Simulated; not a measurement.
Values are calculated unless marked as measured or tabulated.
The bohrium ion Bh3+, configuration [Rn] 5f14 6d2 7p2 (not the ground configuration). Level of theory: scalar-relativistic Kohn-Sham, SCAN, spin-polarised, spherical densities, finite nucleus; open shells are filled with parallel spins first (spin-orbit coupling, left out, can overturn this in heavy ions); meta-GGA in the generalised Kohn-Sham scheme; Fermi nuclear charge, rms radius 5.97 fm (estimated from 0.836 A^(1/3) + 0.57 fm) (a radial shooting solver on a logarithmic mesh with Libxc functionals).

X-ray form factor f0, the Fourier transform of the density (f0(0) = 104):

sin(theta)/lambda (1/angstrom),f0 (electrons)
0.05,102.867
0.1,99.862
0.15,95.798
0.2,91.323
0.25,86.736
0.3,82.150
0.4,73.353
0.5,65.604
0.6,59.129
0.8,49.288
1,42.223
1.25,35.759
1.5,30.774
2,22.932

The calculation behind this took 0.31 s (wall time) on one thread (processor not recorded).
